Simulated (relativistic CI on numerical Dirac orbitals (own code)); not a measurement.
**What each ingredient does to the levels of Md19+**

Base calculation: Dirac-Coulomb-Breit CI, orbitals from a KLI potential per configuration, model QED (radiative potential, 1s self-energy scaled to tabulated hydrogen-like ionisation energies), unscaled Slater integrals.

CI space (outside the closed core [Xe] 4f14): 5d10.5f2.6s2, 5d10.5f3.6s, 5d10.5f.6s2.6p, 5d10.5f2.6s.6p, 5d10.5f.6s.6p2, 5d10.5f2.6s.6d, 5d10.5f.6s2.5g, 5d9.5f3.6s2, 5d10.6s2.6p.6d, 5d10.5f.6s2.6d, 5d10.5f2.6s.6f, 5d10.5f3.6d, 5d10.6s2.5g.6p, 5d10.5f2.6p.6d, 5d10.5f.6s2.7s, 5d10.5f3.5g, 5d10.5f2.6s.6g, 5d10.5f.6s2.6f, 5d10.5f.6s.6p.6f, 5d10.5f2.6s.5g, 5d10.5f.6s.6d2, 5d10.5f2.5g.6p, 5d10.5f4, 5d9.5f5, 5d10.6s2.6p2, 5d10.6s.6p3, 5d10.6s.6p2.6d, 5d10.6s2.6d2, 5d10.6s.6p.6d2, 5d10.6s.6d3, 5d10.6s2.5g2, 5d10.6s.5g2.6p, 5d10.6s.5g2.6d, 5d10.6s2.6p.6f, 5d10.6s.6p2.6f, 5d10.6s.6p.6d.6f, 5d10.6s2.6f2, 5d10.6s.6p.6f2, 5d10.6s.6d.6f2. Double excitations out of closed p, d and f shells are left out; levels of such configurations are missing from the list, as are those of other unlisted configurations, and high levels can miss mixing partners. Some configurations lack a partner that the ground configuration has and come out too high, among them 5d10.5f2.6s.6f, 5d10.5f2.6s.6g, 5d10.5f2.6s.5g.

Variants: (1) QED terms removed; (2) only the first 3 configurations. Shifts of the energy above 5d10.5f2.6s2 3H_4, in cm⁻¹, for the lowest level and the first level of each name with at least 55 % of one term (blank where a level changes its place among those of its configuration and J or its character, or is not in the variant):

| Level | Base | Δ(1) | Δ(2) |
| --- | --- | --- | --- |
| 5d10.5f2.6s2 3H_4 | 0.0 | 0.0 | 0.0 |
| 5d10.5f2.6s2 3F_2 | 10858.6 | -14.5 | +807.3 |
| 5d10.5f2.6s2 3H_5 | 25241.9 | -98.7 | -3.2 |
| 5d10.5f2.6s2 3F_3 | 32026.2 | -102.3 | +630.4 |
| 5d10.5f2.6s2 3P_0 | 43107.4 | -24.9 | +4231.0 |
| 5d10.5f2.6s2 3H_6 | 43618.1 | -142.3 | +135.3 |
| 5d10.5f2.6s2 3P_1 | 58888.5 | -95.4 | +2651.9 |
| 5d10.5f2.6s2 3F_4 | 59896.3 | -201.6 | +521.3 |
| 5d10.5f2.6s2 1I_6 | 67193.1 | -153.9 | +512.1 |
| 5d10.5f.6s2.6p 3G_3 | 88502.1 | -950.6 | -1029.9 |
| 5d10.5f2.6s2 1S_0 | 116671.9 | -215.0 | +8413.2 |
| 5d10.5f3.6s 5I°_4 | 141747.8 | +3420.8 | +2317.3 |
| 5d10.5f3.6s 5I°_5 | 149940.9 | +3407.7 | +3028.8 |
| 5d10.5f3.6s 5F°_1 | 164191.9 | +3402.0 | +4554.3 |
| 5d10.5f3.6s 5I°_6 | 166135.7 | +3325.6 | +2494.1 |
| 5d10.5f3.6s 5G°_2 | 176128.9 | +3388.1 | +4185.2 |
| 5d10.5f3.6s 5I°_7 | 179234.9 | +3285.8 | +2540.0 |
| 5d10.5f3.6s 5I°_8 | 190200.5 | +3266.7 | +2641.8 |
| 5d10.5f3.6s 5G°_4 | 195059.7 | +3316.9 | +3658.8 |
| 5d10.5f3.6s 3G°_3 | 197033.4 | +3329.4 | +4653.1 |
| 5d10.6s2.6p2 3P_0 | 197448.7 | -1861.9 |  |
| 5d10.5f3.6s 5D°_0 | 201967.8 | +3335.3 | +3645.8 |

At this charge transitions that keep the count of f electrons are usually good to a few per cent. Terms inside the open d or f shell come out 10 to 20 % too wide with unscaled integrals. Levels that differ in their count of f electrons can be misplaced by several ten thousand cm⁻¹, since the correlation energy of f electrons is missing or only estimated; rates across such gaps can be off by orders of magnitude.

Ionisation energy from one configuration of each of the two ions, the ground ones as tabulated or assumed: base 396.385 eV. The NIST ASD value (theoretical) is 412 ± 21 eV.

LS names give the leading component of a level, which can be under half, so a name can repeat, a term be missing and a line seem to break the LS rules.

Timing: 3 timed runs behind this took 0.52 to 15 s of wall time each, on one thread of Intel Xeon 6975P-C (Granite Rapids). The hosts were shared with other jobs, which can slow a run.
